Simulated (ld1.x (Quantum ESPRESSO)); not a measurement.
# What the settings do to the TM potential of Ac

Base potential:

```
Element                 : actinium (Ac)
Generator               : ld1.x (Quantum ESPRESSO) 7.5
Type                    : norm-conserving Troullier–Martins (Kleinman–Bylander form)
Functional              : PBE
Relativity              : scalar-relativistic
Frozen core             : [Xe] 4f14 5d10
Valence charge          : 11
Reference configuration : 5f1 6s2 6p6 6d0 7s2 7p0
Partial waves           : 6s (bound): rc 1.60 bohr; 6d (bound, empty): rc 4.10 bohr; 5f (bound): rc 2.00 bohr; 6p (bound): rc 1.95 bohr
Local potential         : the p channel
Core correction         : a·sin(br)/r model core inside 1.40 bohr
```

Occupied shells without a wave of their own: 7s. They enter only through the test configuration that unscreens the potential, and ld1.x also counts them in the model core charge.

Cutoffs, loose and tight: the cutoffs (Ry, on a coarse ladder) from which the occupation-weighted sum of valence levels, in a spherical-Bessel basis at the reference potential, stays within 10 and 1 mRy of its value at 400 Ry. They do not see the model core or the augmentation charge, which bear on the density cutoff. Test errors are all-electron minus pseudo excitation energies from the reference, over the configurations 5f0 6s2 6p6 6d1 7s2 7p0; 5f0 6s2 6p6 6d1 7s1 7p0; 5f0 6s2 6p6 6d1 7s0 7p0; 5f0 6s2 6p6 6d2 7s1 7p0; 5f0 6s2 6p6 6d1 7s1.5 7p0; 5f0 6s2 6p6 6d1 7s0 7p1; 5f0 6s2 6p6 6d1 7s1 7p1. A dash means not determined; rows that change the core or the reference have their own tests.

With those shells counted twice in exchange and correlation these files are broken, and their errors move erratically; no question is asked of them.

```csv
change,outcome,"cutoff, loose","cutoff, tight",bound ghosts,largest test error (meV)
base,generated,60 Ry,80 Ry,none,"no test is counted, since the test run did not reproduce the reference configuration"
wave 6s (bound): rc 1.60 bohr becomes 6s (bound): rc 1.08 bohr,generated,200 Ry,300 Ry,none,"no test is counted, since the test run did not reproduce the reference configuration"
wave 6s (bound): rc 1.60 bohr becomes 6s (bound): rc 1.20 bohr,generated,160 Ry,260 Ry,none,"no test is counted, since the test run did not reproduce the reference configuration"
wave 6s (bound): rc 1.60 bohr becomes 6s (bound): rc 1.34 bohr,generated,90 Ry,200 Ry,none,"no test is counted, since the test run did not reproduce the reference configuration"
wave 6s (bound): rc 1.60 bohr becomes 6s (bound): rc 1.46 bohr,generated,70 Ry,90 Ry,none,"no test is counted, since the test run did not reproduce the reference configuration"
wave 6s (bound): rc 1.60 bohr becomes 6s (bound): rc 1.68 bohr,generated,60 Ry,80 Ry,none,"no test is counted, since the test run did not reproduce the reference configuration"
wave 6s (bound): rc 1.60 bohr becomes 6s (bound): rc 1.80 bohr,generated,60 Ry,80 Ry,none,"no test is counted, since the test run did not reproduce the reference configuration"
wave 6s (bound): rc 1.60 bohr becomes 6s (bound): rc 1.94 bohr,generated,60 Ry,80 Ry,none,"no test is counted, since the test run did not reproduce the reference configuration"
wave 6s (bound): rc 1.60 bohr becomes 6s (bound): rc 2.12 bohr,generated,60 Ry,70 Ry,none,"no test is counted, since the test run did not reproduce the reference configuration"
wave 6s (bound): rc 1.60 bohr becomes 6s (bound): rc 2.24 bohr,"generated, misses its reference levels by 0.18 eV",60 Ry,70 Ry,none,"no test is counted, since the test run did not reproduce the reference configuration"
wave 6s (bound): rc 1.60 bohr becomes 6s (bound): rc 2.42 bohr,"generated, misses its reference levels by 0.25 eV",60 Ry,70 Ry,none,"no test is counted, since the test run did not reproduce the reference configuration"
```

Reading the sweep of the s radius (base included, trends over the rows without a ghost): The loose cutoff falls from 200 Ry at 1.08 to 60 Ry at 2.42 bohr. A larger radius leaves more room for a smooth pseudo-wave, so fewer plane waves are needed; a smaller one forces it to follow the all-electron wave where it bends sharply.

Run times: 11 timed runs behind this took 8.6 to 12 s of wall time each (median 9.9 s), on one thread (processor not recorded).
